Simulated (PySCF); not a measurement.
C$_{5}$H$_{16}$BN (SMILES CBC.CN(C)C), singlet, at a GFN2-xTB geometry, with bond 16-11 at 1.8 times its length. Base run: CASSCF(6,6)/STO-3G (PySCF).

Here is a job for PySCF.
```python
from pyscf import gto, scf, mcscf
import numpy

mol = gto.Mole()
mol.atom = '''
    B     0.39806779    0.96194009    0.30503974
    H     1.51366231    1.18838979   -0.06308183
    C     0.28872640    0.90631198    1.92631091
    H     0.36584150    1.92057234    2.31328801
    H     1.08462072    0.33981125    2.40932564
    H    -0.66066939    0.51645194    2.29560194
    C    -0.68422589    2.00981140   -0.30624358
    H    -0.37559475    3.02020734   -0.04437438
    H    -1.68682300    1.88468597    0.10230767
    H    -0.77086111    1.99794940   -1.39352620
    C     0.43311904   -0.59781461   -1.75037581
    N     0.09137220   -0.58329979   -0.33009284
    C    -1.31104277   -0.95703003   -0.17506587
    C     0.92620441   -1.56629924    0.35569441
    H     0.25094233   -1.58515519   -2.18569205
    H     2.32082822   -0.13247175   -1.97230755
    H    -0.16373079    0.13979721   -2.27923468
    H    -1.58723596   -0.90344244    0.87474071
    H    -1.48695639   -1.97354484   -0.54041098
    H    -1.93680800   -0.26588490   -0.73261372
    H     0.82950317   -2.55214302   -0.10975704
    H     1.96517079   -1.24839158    0.31237638
    H     0.63046083   -1.63649145    1.39825244
'''
mol.basis = 'sto-3g'
mol.verbose = 4
mol.build()

mf = scf.RHF(mol)
mf.kernel()
mc = mcscf.CASSCF(mf, 6, 6)
mc.fix_spin_(ss=0.0)
mc.kernel()
occ = numpy.linalg.eigvalsh(mc.fcisolver.make_rdm1(mc.ci, mc.ncas, mc.nelecas))[::-1]
ss = mc.fcisolver.spin_square(mc.ci, mc.ncas, mc.nelecas)[0]
print('natural occupations', occ.round(4), ' <S^2>', round(ss, 4))
```

Each row names what was changed in the base input (with any setting that the change needs).

```json
[
 {"change": "base", "ΔE vs base (kcal/mol)": "0.000", "natural occupations": "1.98 1.98 1.72 0.28 0.02 0.02", "<S^2> of the state": "0.00", "core-seconds (rough)": "9"},
 {"change": "correction = SC-NEVPT2", "ΔE vs base (kcal/mol)": "-203.9", "natural occupations": "1.98 1.98 1.72 0.28 0.02 0.02", "<S^2> of the state": "0.00", "core-seconds (rough)": "10"},
 {"change": "active space = 2 electrons, 3 orbitals", "ΔE vs base (kcal/mol)": "20.14", "natural occupations": "1.72 0.28 0.00", "<S^2> of the state": "0.00", "core-seconds (rough)": "5"},
 {"change": "active space = 6 electrons, 4 orbitals", "ΔE vs base (kcal/mol)": "20.07", "natural occupations": "2.00 2.00 1.72 0.28", "<S^2> of the state": "0.00", "core-seconds (rough)": "10"},
 {"change": "orbitals = fixed (CASCI)", "ΔE vs base (kcal/mol)": "[?]", "natural occupations": "[?]", "<S^2> of the state": "0.00", "core-seconds (rough)": "2"},
 {"change": "conv_tol = 1e-5", "ΔE vs base (kcal/mol)": "0.000", "natural occupations": "1.98 1.98 1.72 0.28 0.02 0.02", "<S^2> of the state": "0.00", "core-seconds (rough)": "10"},
 {"change": "fix_spin_ = off", "ΔE vs base (kcal/mol)": "0.000", "natural occupations": "1.98 1.98 1.72 0.28 0.02 0.02", "<S^2> of the state": "0.00", "core-seconds (rough)": "10"},
 {"change": "state_average = 2 states", "ΔE vs base (kcal/mol)": "15.64", "natural occupations": "-", "<S^2> of the state": "-", "core-seconds (rough)": "10"},
 {"change": "active space = 8 electrons, 9 orbitals", "ΔE vs base (kcal/mol)": "[?]", "natural occupations": "[?]", "<S^2> of the state": "0.00", "core-seconds (rough)": "20"},
 {"change": "solver = newton", "ΔE vs base (kcal/mol)": "[?]", "natural occupations": "[?]", "<S^2> of the state": "0.00", "core-seconds (rough)": "5"},
 {"change": "start = MP2 natural orbitals", "ΔE vs base (kcal/mol)": "-3.35", "natural occupations": "1.98 1.98 1.72 0.28 0.02 0.02", "<S^2> of the state": "0.00", "core-seconds (rough)": "7"}
]
```

Question: What belongs in the gaps?

Answer: 
- orbitals = fixed (CASCI), ΔE vs base (kcal/mol): 27.26
- orbitals = fixed (CASCI), natural occupations: 2.00 2.00 1.75 0.25 0.00 0.00
- active space = 8 electrons, 9 orbitals, ΔE vs base (kcal/mol): -16.28
- active space = 8 electrons, 9 orbitals, natural occupations: 1.98 1.98 1.98 1.72 0.28 0.02 0.02 0.01 0.00
- solver = newton, ΔE vs base (kcal/mol): 3.99
- solver = newton, natural occupations: 1.99 1.98 1.72 0.28 0.02 0.02

Active orbitals are taken around the Fermi level unless the row says otherwise; CASSCF can end in different local minima, and two programs can end on different orbitals. State-averaged rows give the lowest state.
